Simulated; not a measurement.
Consider the formal exchange of groups at the Al–Si bond: `[SiH3][AlH][Br]` + `N=C(O)F` → `[F][AlH][Br]` + `N=C(O)[SiH3]`.

Isolated molecules relaxed with PBE0-D4/def2-TZVP; ΔE leaves out vibrations. CCSD(T)/CBS adds triple-zeta CCSD(T) − MP2 to the extrapolated MP2 energy (def2 sets, frozen cores). DFT in def2-TZVPP. B3LYP here is the variant with VWN-RPA as its local correlation; programs differ in this. HSE06 is defined as in plane-wave codes. For Br outer-core shells are correlated without core-valence functions, which leaves a few kJ/mol of doubt a bond. Scalar relativity is left out up to krypton. One conformer a species, not always the lowest.

```json
{"level": "LDA (SPW92)", "ΔE (kJ/mol)": "-173.8", "difference from CCSD(T)/CBS": "42.5"}
{"level": "PBE-D4", "ΔE (kJ/mol)": "-181.7", "difference from CCSD(T)/CBS": "34.6"}
{"level": "revPBE-D4", "ΔE (kJ/mol)": "-186.0", "difference from CCSD(T)/CBS": "30.3"}
{"level": "BLYP-D4", "ΔE (kJ/mol)": "-207.1", "difference from CCSD(T)/CBS": "9.2"}
{"level": "B97M-V", "ΔE (kJ/mol)": "-192.0", "difference from CCSD(T)/CBS": "24.3"}
{"level": "PBE0-D4", "ΔE (kJ/mol)": "-181.5", "difference from CCSD(T)/CBS": "34.8"}
{"level": "B3LYP-D4", "ΔE (kJ/mol)": "-204.5", "difference from CCSD(T)/CBS": "11.8"}
{"level": "r2SCANh-D4", "ΔE (kJ/mol)": "-194.0", "difference from CCSD(T)/CBS": "22.3"}
{"level": "r2SCAN0-D4", "ΔE (kJ/mol)": "-193.0", "difference from CCSD(T)/CBS": "23.3"}
{"level": "HSE06-D4", "ΔE (kJ/mol)": "-180.9", "difference from CCSD(T)/CBS": "35.4"}
{"level": "BHLYP-D4", "ΔE (kJ/mol)": "-204.7", "difference from CCSD(T)/CBS": "11.6"}
{"level": "CAM-B3LYP-D4", "ΔE (kJ/mol)": "-206.0", "difference from CCSD(T)/CBS": "10.3"}
{"level": "ωB97X-V", "ΔE (kJ/mol)": "-195.6", "difference from CCSD(T)/CBS": "20.7"}
{"level": "ωB97M-V", "ΔE (kJ/mol)": "-205.4", "difference from CCSD(T)/CBS": "10.9"}
{"level": "B2PLYP", "ΔE (kJ/mol)": "-211.3", "difference from CCSD(T)/CBS": "5.0"}
{"level": "PBE-QIDH", "ΔE (kJ/mol)": "-196.2", "difference from CCSD(T)/CBS": "20.1"}
{"level": "PBE", "ΔE (kJ/mol)": "-180.4", "difference from CCSD(T)/CBS": "35.9"}
{"level": "revPBE", "ΔE (kJ/mol)": "-180.1", "difference from CCSD(T)/CBS": "36.2"}
{"level": "BLYP", "ΔE (kJ/mol)": "-203.5", "difference from CCSD(T)/CBS": "12.8"}
{"level": "r2SCAN", "ΔE (kJ/mol)": "-194.5", "difference from CCSD(T)/CBS": "21.8"}
{"level": "B3LYP", "ΔE (kJ/mol)": "-202.3", "difference from CCSD(T)/CBS": "14.0"}
{"level": "r2SCANh", "ΔE (kJ/mol)": "-193.8", "difference from CCSD(T)/CBS": "22.5"}
{"level": "r2SCAN0", "ΔE (kJ/mol)": "-192.8", "difference from CCSD(T)/CBS": "23.5"}
{"level": "HSE06", "ΔE (kJ/mol)": "-180.1", "difference from CCSD(T)/CBS": "36.2"}
{"level": "BHLYP", "ΔE (kJ/mol)": "-204.4", "difference from CCSD(T)/CBS": "11.9"}
{"level": "LC-ωPBE", "ΔE (kJ/mol)": "-191.1", "difference from CCSD(T)/CBS": "25.2"}
{"level": "HF/def2-SVP", "ΔE (kJ/mol)": "-178.8", "difference from CCSD(T)/CBS": "37.5"}
{"level": "MP2/def2-SVP", "ΔE (kJ/mol)": "-198.8", "difference from CCSD(T)/CBS": "17.5"}
{"level": "CCSD/def2-SVP", "ΔE (kJ/mol)": "-187.0", "difference from CCSD(T)/CBS": "29.3"}
{"level": "CCSD(T)/def2-SVP", "ΔE (kJ/mol)": "-186.9", "difference from CCSD(T)/CBS": "29.4"}
{"level": "HF/def2-TZVPP", "ΔE (kJ/mol)": "-198.5", "difference from CCSD(T)/CBS": "17.8"}
{"level": "MP2/def2-TZVPP", "ΔE (kJ/mol)": "-221.9", "difference from CCSD(T)/CBS": "-5.6"}
{"level": "SCS-MP2/def2-TZVPP", "ΔE (kJ/mol)": "-219.4", "difference from CCSD(T)/CBS": "-3.1"}
{"level": "CCSD/def2-TZVPP", "ΔE (kJ/mol)": "-206.0", "difference from CCSD(T)/CBS": "10.3"}
{"level": "CCSD(T)/def2-TZVPP", "ΔE (kJ/mol)": "-206.6", "difference from CCSD(T)/CBS": "9.7"}
{"level": "HF/def2-QZVPP", "ΔE (kJ/mol)": "-203.1", "difference from CCSD(T)/CBS": "13.2"}
{"level": "MP2/def2-QZVPP", "ΔE (kJ/mol)": "-229.0", "difference from CCSD(T)/CBS": "-12.7"}
{"level": "SCS-MP2/def2-QZVPP", "ΔE (kJ/mol)": "-226.5", "difference from CCSD(T)/CBS": "-10.2"}
{"level": "HF/CBS(def2)", "ΔE (kJ/mol)": "-203.7", "difference from CCSD(T)/CBS": "12.6"}
{"level": "MP2/CBS(def2)", "ΔE (kJ/mol)": "-231.6", "difference from CCSD(T)/CBS": "-15.3"}
{"level": "CCSD(T)/CBS", "ΔE (kJ/mol)": "-216.3", "difference from CCSD(T)/CBS": "0"}
```

Largest T1 diagnostic among the species: 0.014.

At CCSD(T), def2-SVP lies +29.4 kJ/mol from the extrapolated value and def2-TZVPP +9.7 kJ/mol. In def2-TZVPP, CCSD(T) changes the Hartree–Fock value by −8.0 kJ/mol (the triples alone add −0.6 kJ/mol) and MP2 changes it by −23.3 kJ/mol. Leaving LDA and LC-ωPBE aside and taking each functional with its dispersion term where it has one, the values spread over 30.4 kJ/mol, from B2PLYP to HSE06-D4. LDA lies +6.6 kJ/mol from PBE without D4.

CCSD(T)/CBS has its own doubt, a few kJ/mol and more with outer-core shells, so smaller differences from it don't rank the levels.

Wall times of runs on species here (4 to 9 atoms): HSE06-D4/def2-TZVPP single point, 0.75 s; PBE0-D4/def2-TZVPP single point (4 runs), 0.6 to 2.9 s each; LC-wPBE/def2-TZVPP single point (3 runs), 1.2 to 2.8 s each; r2SCANh-D4/def2-TZVPP single point (4 runs), 1.1 to 5.5 s each; wB97M-V/def2-TZVPP single point (4 runs), 2.2 to 12 s each; PBE0-D4/def2-TZVP vibrational analysis (4 runs), 14 to 98 s each. They ran on 2 threads of various AMD EPYC, Arm Neoverse and Intel Xeon processors (where recorded). Some hosts were shared, so the times are rough. The program was a development build.
